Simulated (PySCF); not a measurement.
**Po⁷⁴⁺: ionisation energy**

Po⁷⁴⁺ [Ne] (1S) → Po⁷⁵⁺ [He] 2s2 2p5 (2P), as a difference of total energies. All numbers are calculated (PySCF 2.14, the spin-free X2C one-electron Hamiltonian (Gaussian nucleus), in an even-tempered Gaussian basis (18 s from 57 bohr⁻², ratio 2.2; 13 p from 74 bohr⁻², ratio 2.2; 5 d from 290 bohr⁻², ratio 2.4; 5 f from 430 bohr⁻², ratio 2.4; 4 g from 650 bohr⁻², ratio 2.4)). Correlated levels: nothing frozen; virtual orbitals above 40 to 60 times the deepest correlated orbital energy dropped. The calculations carry no spin-orbit coupling.

| method | ionisation energy (eV) |
| --- | --- |
| UHF | 21440.2 |
| LDA | 21431.7 |
| PBE | 21434.1 |
| PBE0 | 21436.1 |
| r2SCAN | 21441.6 |
| r2SCANh | 21441.6 |
| TPSS | 21434.6 |
| MP2 (all electrons) | 21442.2 |
| SCS-MP2 (all electrons) | 21442.0 |

A first-order spin-orbit estimate (lowest level to lowest level, LS coupling) adds -757.9 eV.

For this ion Breit and QED terms and the two-electron picture change, all absent here, outweigh the differences among the correlated methods.

For comparison: 20670 ± 90 eV (theoretical estimate listed by NIST; NIST Atomic Spectra Database, ionization energies).
